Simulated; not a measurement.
BiCl₃ (SMILES [Cl][Bi]([Cl])[Cl]), singlet, geometry from GFN2-xTB (such geometries of metal compounds can be far from the true shape) (core potentials on Bi); the program with PBE/def2-SV(P).

This input is right and runs as meant.

The program was given this input:
Input:
```yaml
crystal:
  periodic: [false, false, false]
  atoms:
    - {symbol: Bi, position_ang: [-0.00428098, -0.00067467, 0.50283800]}
    - {symbol: Cl, position_ang: [-1.83162453, -0.99302219, -0.83533113]}
    - {symbol: Cl, position_ang: [0.06534181, 2.09049123, -0.81504384]}
    - {symbol: Cl, position_ang: [1.78718399, -1.09417508, -0.80465760]}
basis:
  gaussian:
    orbitals: def2-SV_P_.json
hamiltonian:
  xc: pbe
```
The basis file holds def2-SV(P) in the JSON format of the Basis Set Exchange.

It converges to -1594.38498 Eh.

Edit:
```diff
   atoms:
-    - {symbol: Bi, position_ang: [-0.00428098, -0.00067467, 0.50283800]}
+    - {symbol: Bi, position: [-0.00428098, -0.00067467, 0.50283800]}
```

### Question
Predict the outcome of the edited job.

### Answer
position was typed without its unit. The program stops before any SCF cycle: `Error: invalid value for 'crystal.atoms': an atom of a molecule in open space has symbol and position_ang alone`.

Edit:
Input:
```diff
   gaussian:
-    orbitals: def2-SV_P_.json
+  orbitals: def2-SV_P_.json
 hamiltonian:
```

### Question
What happens when this is run?

### Answer
The block under gaussian lost its indent. The program stops before any SCF cycle: `Error: YAML parse error: error: line 9 column 11: 'gaussian:' is empty; name the basis at 'orbitals', or remove the key`.

Edit:
```diff
   xc: pbe
+magnetization: {spin_polarized: true, initial_magnetization: 2}
```

### Question
What happens when this is run?

### Answer
2 unpaired electrons were typed, another state of the same parity. The run ends without an error, but with the wrong result: -1594.22288 Eh against -1594.38498 Eh for the correct input (101.7 kcal/mol). Signs: <S^2> 2.00 in place of 0.00.

Edit:
```diff
   xc: pbe
+accuracy: tight
```

### Question
What does the program do after this edit?

### Answer
accuracy has a value that isn't offered. The program stops before any SCF cycle: `Error: YAML parse error: error: line 13 column 1: unknown variant 'tight', expected one of low, medium, high`.
